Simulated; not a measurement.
Cs4+, configuration [Kr] 4d10 5s2 5p3. Method: scalar-relativistic Kohn-Sham, XLYP, spin-polarised, spherical densities, point nucleus; open shells are filled with parallel spins first (spin-orbit coupling, left out, can overturn this in heavy ions); computed with a radial shooting solver on a logarithmic mesh with Libxc functionals.

Unscreened Slater integrals over Kohn-Sham orbitals (cm^-1). They are taken over the spin-up orbitals. Empty in this configuration: 5d.

F0(5p,5p): 106590
F2(5p,5p): 58261
F0(5p,5s): 112640
G1(5p,5s): 76292
F0(5p,4d): 131620
F2(5p,4d): 39471
G1(5p,4d): 12075
G3(5p,4d): 11597
F0(5p,4p): 133630
F2(5p,4p): 35266
G0(5p,4p): 7117.3
G2(5p,4p): 9224.1
F0(5p,5d): 91604
F2(5p,5d): 46512
G1(5p,5d): 54562
G3(5p,5d): 34408
F0(5s,5s): 120290
F0(5s,4d): 145790
G2(5s,4d): 17744
F0(5s,4p): 148380
G1(5s,4p): 11382
F0(5s,5d): 94874
G2(5s,5d): 35703
F0(4d,4d): 237380
F2(4d,4d): 120630
F4(4d,4d): 80390
F0(4d,4p): 250820
F2(4d,4p): 128220
G1(4d,4p): 163220
G3(4d,4p): 101590
F0(4d,5d): 105300
F2(4d,5d): 24102
F4(4d,5d): 10760
G0(4d,5d): 5907.7
G2(4d,5d): 7126.6
G4(4d,5d): 5862.4
F0(4p,4p): 266980
F2(4p,4p): 140210
F0(4p,5d): 106560
F2(4p,5d): 21547
G1(4p,5d): 7714.2
G3(4p,5d): 6186.8
F0(5d,5d): 82374
F2(5d,5d): 44389
F4(5d,5d): 30112

Derived for the open shells (J is the average intra-shell exchange parameter used in DFT+U). 5p: J = F2/5 = 11650 cm^-1.

Time and hardware: the calculation behind this took 0.29 s of wall time on one thread (processor not recorded).
